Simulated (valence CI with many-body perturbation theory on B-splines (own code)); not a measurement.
# Md⁸⁶⁺: E2, M1 decay

Calculated by configuration interaction combined with many-body perturbation theory (CI+MBPT): five valence electrons over a frozen Dirac-Fock core [Ne], radial functions for each j: 9 s, 9 p, 8 d, 6 f, 3 g, 1 h, with the one-electron correlation potential Σ1, the two-electron term Σ2, the three-electron term Σ3, Breit, model QED; selected CI, second order for the rest (own B-spline code, finite nucleus).

The last digits are not significant, and no measured levels were compared; by estimate large intervals hold to a few tenths of a per cent, small ones and those within an open d or f shell to about a per cent. Among the levels kept, up to 620 cm⁻¹ of a level comes from second order outside the variational space, and about a tenth of that is noise between levels of different J, which matters for small intervals.

Lines 1 to 21 of 21 in falling wavelength, among levels below 2825.0 eV, chosen from the decays that carry over 1 % of a level's rate. Wavelengths and rates use the calculated energies. Electric multipoles are in the length gauge, E1 and E2 with the static RPA response of the core. S is in atomic units (e²a₀⁴ for E2 and M2, e²a₀⁶ for E3), for M1 in squared Bohr magnetons. Weak lines are less certain than strong ones. Lines between different terms over intervals too small for the method are left out, as are lines whose strength nearly cancels.

Levels are named by their leading jj configuration (3d3/2^4 stands for four electrons in 3d with j = 3/2), which in mixed levels can hold well under half, so a name can repeat and another be missing. Letters in brackets count levels of one name in rising energy.

```csv
λ vac (Å),Upper,Lower,Type,A (s⁻¹),S (a.u.)
36.30,(3s^2 3p1/2 3p3/2 3d5/2) J=9/2,(3s^2 3p1/2 3p3/2 3d3/2) J=7/2,M1,2.24e+08,3.97e+00
7.583,(3s^2 3p1/2 3p3/2 3d5/2) J=7/2 [a],(3s^2 3p1/2^2 3d5/2) J=5/2,M1,2.29e+10,2.97e+00
7.503,(3s^2 3p1/2 3p3/2 3d5/2) J=9/2,(3s^2 3p1/2^2 3d5/2) J=5/2,E2,1.87e+09,3.96e-04
7.488,(3s^2 3p1/2 3p3/2 3d3/2) J=5/2 [a],(3s^2 3p1/2^2 3d3/2) J=3/2,M1,1.29e+10,1.21e+00
7.488,(3s^2 3p1/2 3p3/2 3d3/2) J=5/2 [a],(3s^2 3p1/2^2 3d3/2) J=3/2,E2,9.15e+08,1.15e-04
7.487,(3s^2 3p1/2 3p3/2 3d5/2) J=3/2 [a],(3s^2 3p1/2^2 3d5/2) J=5/2,M1,1.38e+10,8.61e-01
7.464,(3s^2 3p1/2 3p3/2 3d5/2) J=5/2 [a],(3s^2 3p1/2^2 3d5/2) J=5/2,M1,1.48e+10,1.37e+00
7.458,(3s^2 3p1/2 3p3/2^2) J=3/2,(3s^2 3p1/2^2 3p3/2) J=3/2,M1,3.92e+10,2.41e+00
7.458,(3s^2 3p1/2 3p3/2^2) J=3/2,(3s^2 3p1/2^2 3p3/2) J=3/2,E2,1.01e+09,8.32e-05
7.452,(3s^2 3p1/2 3p3/2 3d3/2) J=1/2 [a],(3s^2 3p1/2^2 3d3/2) J=3/2,M1,1.99e+10,6.11e-01
7.414,(3s^2 3p1/2 3p3/2 3d3/2) J=7/2,(3s^2 3p1/2^2 3d3/2) J=3/2,E2,2.13e+09,3.40e-04
7.390,(3s^2 3p1/2 3p3/2^2) J=5/2,(3s^2 3p1/2^2 3p3/2) J=3/2,M1,6.57e+09,5.89e-01
7.390,(3s^2 3p1/2 3p3/2^2) J=5/2,(3s^2 3p1/2^2 3p3/2) J=3/2,E2,3.60e+09,4.25e-04
7.286,(3s^2 3p1/2 3p3/2^2) J=1/2,(3s^2 3p1/2^2 3p3/2) J=3/2,M1,2.05e+10,5.88e-01
7.286,(3s^2 3p1/2 3p3/2^2) J=1/2,(3s^2 3p1/2^2 3p3/2) J=3/2,E2,2.74e+09,1.00e-04
5.395,(3s 3p1/2^2 3p3/2 3d3/2) J=5/2 [a],(3s^2 3p1/2^2 3p3/2) J=3/2,E2,4.48e+09,1.10e-04
5.369,(3s 3p1/2^2 3d3/2^2) J=3/2,(3s^2 3p1/2^2 3d3/2) J=3/2,E2,3.93e+09,6.26e-05
5.355,(3s 3p1/2^2 3p3/2 3d3/2) J=7/2,(3s^2 3p1/2^2 3p3/2) J=3/2,E2,7.29e+09,2.29e-04
5.332,(3s 3p1/2^2 3d3/2^2) J=5/2,(3s^2 3p1/2^2 3d3/2) J=3/2,E2,1.51e+10,3.48e-04
5.258,(3s 3p1/2^2 3d3/2^2) J=1/2,(3s^2 3p1/2^2 3d3/2) J=3/2,E2,1.12e+10,8.07e-05
4.570,(3s 3p1/2^2 3p3/2 3d5/2) J=1/2,(3s^2 3p1/2^2 3p3/2) J=3/2,E2,2.74e+10,9.76e-05
```

Time and hardware: the run behind this took 2.9 min of wall time on one thread of Arm Neoverse V1. The host was shared, so the time is rough.
